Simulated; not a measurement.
Reaction (formal exchange of groups at the Al–Br bond): `[NH2][Al]([OH])[Br]` + `C/C=C/C=O` → `[NH2][Al]([OH])[CH]=O` + `C/C=C/Br`

Program: an electronic-structure code. Geometries: PBE0-D4/def2-TZVP. ΔE: electronic, gas phase. CCSD(T)/CBS adds triple-zeta CCSD(T) − MP2 to the extrapolated MP2 energy (def2 sets, frozen cores). Double bonds are as drawn, so ΔE can hold a change between cis and trans. Functionals use def2-TZVPP. For Br outer-core shells are correlated without core-valence functions, which leaves a few kJ/mol of doubt a bond. Scalar relativity is left out up to krypton. One conformer a species, not always the lowest.

`[NH2][Al]([OH])[Br]`:

Z-matrix (Å, degrees):
```
N
Al 1 1.755
H 1 1.006 2 125.9
H 1 1.007 2 123.4 3 -180.0
O 2 1.686 1 124.3 3 -0.0
Br 2 2.245 1 118.5 3 -180.0
H 5 0.955 2 124.7 1 -0.1
```

`C/C=C/C=O`:

```xyz
11

C     0.233    1.344    1.105
C     0.162    0.010    0.464
C    -0.245   -0.238   -0.782
C    -0.270   -1.605   -1.297
O    -0.626   -1.914   -2.407
H    -0.085    2.138    0.429
H    -0.397    1.373    2.001
H     1.253    1.557    1.440
H     0.473   -0.841    1.072
H    -0.571    0.552   -1.453
H     0.073   -2.376   -0.572
```

`[NH2][Al]([OH])[CH]=O`:

Cartesian coordinates in Å:
```
N -1.431 0.665 -0.236
Al -0.035 -0.387 -0.045
O -0.027 -2.071 -0.208
C 1.684 0.551 0.408
O 1.641 1.758 0.517
H -1.353 1.664 -0.122
H -2.376 0.406 -0.460
H -0.772 -2.629 -0.418
H 2.668 0.045 0.565
```

`C/C=C/Br`:

```xyz
9

C    -0.243   -0.031    1.189
C     0.439   -0.195   -0.125
C    -0.088    0.199   -1.271
Br    0.774   -0.008   -2.931
H     0.364    0.575    1.869
H    -0.390   -1.001    1.673
H    -1.218    0.449    1.081
H     1.420   -0.663   -0.126
H    -1.058    0.673   -1.358
```

Is it downhill or uphill in electronic energy at CCSD(T)/CBS, and by how much? (Estimate.)

The program gave: Uphill: ΔE = +244.6 kJ/mol.

What do these levels give: PBE-D4, r2SCAN-D4, ωB97X-V, ωB97M-V, B2PLYP, PBE, r2SCAN, PBE0, CCSD(T)/def2-TZVPP, MP2/def2-QZVPP, MP2/CBS(def2), CCSD/CBS(def2)? (An estimate is asked.)

Computed: PBE-D4 235.3, r2SCAN-D4 254.2, ωB97X-V 243.0, ωB97M-V 242.4, B2PLYP 244.9, PBE 235.2, r2SCAN 254.2, PBE0 248.1, CCSD(T)/def2-TZVPP 241.1, MP2/def2-QZVPP 250.4, MP2/CBS(def2) 251.9, CCSD/CBS(def2) 247.1 kJ/mol.

Largest T1 diagnostic among the species: 0.014.

In def2-TZVPP, CCSD(T) changes the Hartree–Fock value by −27.3 kJ/mol (the triples alone add −2.5 kJ/mol) and MP2 changes it by −19.9 kJ/mol. From PBE to PBE0 (25 % exact exchange), in def2-TZVPP and without D4, ΔE moves by +12.9 kJ/mol.

Wall-clock times of runs on species here (7 to 11 atoms): PBE-D4/def2-TZVPP single point (4 runs), 2.1 to 3.7 s each on 2 to 4 threads; r2SCAN-D4/def2-TZVPP single point (4 runs), 3.6 to 6 s each on 2 to 4 threads; B97M-V/def2-TZVPP single point (3 runs), 7 to 9.5 s each on 2 to 4 threads; PBE0-D4/def2-TZVP relaxation (4 runs), 7 to 38 s each on 2 to 4 threads, plus one NVIDIA H100 GPU for one of the runs; MP2/def2-QZVPP single point (3 runs), 16 to 27 s each on 2 to 4 threads; PBE0-D4/def2-TZVP vibrational analysis (3 runs), 1.7 to 3 min each on 2 to 4 threads. They ran on various AMD EPYC, Arm Neoverse and Intel Xeon processors (where recorded). Some hosts and some GPUs were shared, so the times are rough. The program was a development build.
